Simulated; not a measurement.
The rhodium ion Rh3+, configuration [Kr] 4d6. Calculated with a radial shooting solver on a logarithmic mesh with Libxc functionals: Dirac Kohn-Sham, LDA (Slater exchange, Perdew-Zunger correlation), spin-unpolarised, spherical densities, finite nucleus; open shells fill j = l - 1/2 first; Fermi nuclear charge, rms radius 4.4945 fm.

Radial electron density D(r) = 4 pi r^2 rho(r):

| r (bohr) | D(r) (e/bohr) |
|---|---|
| 0.002165 | 4.133 |
| 0.002461 | 5.125 |
| 0.00282 | 6.416 |
| 0.00323 | 7.995 |
| 0.003672 | 9.786 |
| 0.004207 | 12.06 |
| 0.004781 | 14.58 |
| 0.005477 | 17.71 |
| 0.006225 | 21.09 |
| 0.007132 | 25.14 |
| 0.008171 | 29.62 |
| 0.009287 | 34.15 |
| 0.01064 | 39.14 |
| 0.01209 | 43.82 |
| 0.01385 | 48.50 |
| 0.01575 | 52.34 |
| 0.01804 | 55.48 |
| 0.02067 | 57.37 |
| 0.02349 | 57.83 |
| 0.02691 | 56.92 |
| 0.03059 | 55.03 |
| 0.03505 | 52.49 |
| 0.03983 | 50.38 |
| 0.04563 | 49.37 |
| 0.05228 | 50.45 |
| 0.05942 | 53.69 |
| 0.06808 | 59.08 |
| 0.07737 | 64.83 |
| 0.08864 | 69.83 |
| 0.1007 | 71.74 |
| 0.1154 | 69.66 |
| 0.1322 | 63.69 |
| 0.1503 | 56.33 |
| 0.1722 | 49.64 |
| 0.1957 | 46.83 |
| 0.2242 | 48.36 |
| 0.2548 | 52.47 |
| 0.292 | 56.12 |
| 0.3345 | 55.40 |
| 0.3802 | 49.39 |
| 0.4356 | 38.79 |
| 0.495 | 28.09 |
| 0.5672 | 19.42 |
| 0.6446 | 15.32 |
| 0.7385 | 14.56 |
| 0.8461 | 15.26 |
| 0.9616 | 15.29 |
| 1.102 | 13.76 |
| 1.252 | 11.12 |
| 1.435 | 7.908 |
| 1.63 | 5.198 |
| 1.868 | 3.022 |
| 2.14 | 1.594 |
| 2.432 | 0.7932 |
| 2.787 | 0.3350 |
| 3.167 | 0.1296 |
| 3.629 | 0.03954 |
| 4.124 | 0.01060 |
| 4.725 | 0.002041 |

D(r) has 4 maxima, at r = 0.0231, 0.101, 0.309, 0.909 bohr, and minima at 0.0460, 0.200, 0.715 bohr, inside which lie 2.05, 11.18, 29.14 electrons.

The run behind this took 0.12 s of wall time on one thread (processor not recorded).
